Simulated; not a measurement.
CHBNO, SMILES `[C-]#[N+][B-]O` (excited triplet) (charge -1, multiplicity 3). This triplet is an excited state, 1.76 eV above the relaxed singlet at the level frozen-core SC-NEVPT2@CASSCF(2e,2o)/aug-cc-pVTZ.

Cartesian coordinates (Å):
```xyz
5

C      2.0468    -0.5644    -0.1319
N      1.0234     0.0669    -0.0088
B     -0.1399     0.8129     0.1360
O     -1.4729     0.3196     0.0799
H     -1.4574    -0.6350    -0.0752
```
Charge -1, spin multiplicity 3.

Give the natural occupations of the active orbitals, the CASSCF energy and the corrected energy for frozen-core SC-NEVPT2@CASSCF(6e,6o)/aug-cc-pVTZ // B3LYP-D3(BJ)/def2-TZVPD.


* **natural occupations**: 1.95, 1.94, 1.00, 1.00, 0.06, 0.05
* **CASSCF energy**: -192.5419 Ha
* **corrected energy**: -193.1344 Ha
